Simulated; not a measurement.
All-electron atom: the bohrium ion Bh12+ in [Rn] 5f9. Calculated with a radial shooting solver on a logarithmic mesh with Libxc functionals: Dirac Kohn-Sham, LDA (Slater exchange, Perdew-Zunger correlation), spin-unpolarised, spherical densities, finite nucleus; open shells fill j = l - 1/2 first; Fermi nuclear charge, rms radius 5.97 fm (estimated from 0.836 A^(1/3) + 0.57 fm).

Unscreened Slater integrals over Kohn-Sham orbitals (eV). Large and small components are both included.

F0(6p3/2,6p3/2): 20.518
F2(6p3/2,6p3/2): 11.347
F0(6p3/2,5f7/2): 23.785
F2(6p3/2,5f7/2): 9.8561
G2(6p3/2,5f7/2): 4.3725
G4(6p3/2,5f7/2): 3.6338
F0(6p3/2,5f5/2): 23.881
F2(6p3/2,5f5/2): 9.7400
G2(6p3/2,5f5/2): 4.1592
G4(6p3/2,5f5/2): 3.4869
F0(6p3/2,6p1/2): 21.810
G2(6p3/2,6p1/2): 10.649
F0(5f7/2,5f7/2): 32.240
F2(5f7/2,5f7/2): 16.605
F4(5f7/2,5f7/2): 11.142
F6(5f7/2,5f7/2): 8.3081
F0(5f7/2,5f5/2): 32.531
F2(5f7/2,5f5/2): 16.739
F4(5f7/2,5f5/2): 11.229
G2(5f7/2,5f5/2): 16.693
G4(5f7/2,5f5/2): 11.203
G6(5f7/2,5f5/2): 8.3544
F0(5f7/2,6p1/2): 26.425
G4(5f7/2,6p1/2): 5.6726
F0(5f5/2,5f5/2): 32.832
F2(5f5/2,5f5/2): 16.888
F4(5f5/2,5f5/2): 11.331
F0(5f5/2,6p1/2): 26.559
G2(5f5/2,6p1/2): 7.0314
F0(6p1/2,6p1/2): 23.586

The run behind this needed 0.26 s on one thread (processor not recorded).
